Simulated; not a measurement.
Values are calculated unless marked as measured or tabulated.
Problem. Excited configurations of the francium ion Fr49+: one electron is placed in a higher orbital outside [Kr] 4d1. The ground configuration is [Kr] 4d2. Level of theory: scalar-relativistic Kohn-Sham, r2SCAN, spin-polarised, spherical densities, finite nucleus; open shells are filled with parallel spins first (spin-orbit coupling, left out, can overturn this in heavy ions); meta-GGA in the generalised Kohn-Sham scheme; Fermi nuclear charge, rms radius 5.6951 fm (a radial shooting solver on a logarithmic mesh with Libxc functionals). Excitation = E - E(ground); binding = E(ion) - E, where the ion is the core of charge +50; n* = 50/sqrt(2 binding) in atomic units. These energies are relativistic, and a one-electron ion of charge +50 with no core already has n* below n in this formula (scalar-relativistic equation, point nucleus: 5d 4.983, 6p 5.964, 6d 5.982, 6f 5.989, 7p 6.963, 7d 6.980, 7f 6.988). The quantum defect is therefore taken as that value minus n*, so that it holds no relativistic shift of the bare ion.

outer orbital  excitation (eV)  binding (eV)     n*  quantum defect  eigenvalue (eV)  <r> (bohr)
5d                      1076.5        1607.1  4.601           0.383          -1591.8      0.5805
6p                      1525.4        1158.2  5.419           0.545          -1149.0      0.8656
6d                      1602.1        1081.4  5.608           0.373          -1071.8      0.8871
6f                      1666.9        1016.7  5.784           0.205          -1006.2      0.8825
7d                      1905.1        778.42  6.610           0.370          -771.87       1.254
7f                      1944.1        739.43  6.782           0.206          -732.39       1.260

Estimate the row for 7p.

Solution. excitation (eV) 1858.7; binding (eV) 824.89; n* 6.421; quantum defect 0.541; eigenvalue (eV) -818.65; <r> (bohr) 1.221. The Delta-SCF ionisation energy is 2683.6 eV (NIST Atomic Spectra Database: 2706 eV, theoretical). Self-interaction in the functional shifts the binding energies and quantum defects, so they are the method's values and not measured ones. Open shells are spherical and high-spin; term and fine-structure splittings are not resolved. Spin-orbit splitting is averaged out at the scalar-relativistic level.

Run times: 9 timed runs behind this needed 0.14 to 0.19 s of wall time each (median 0.18 s), on one thread (processor not recorded).
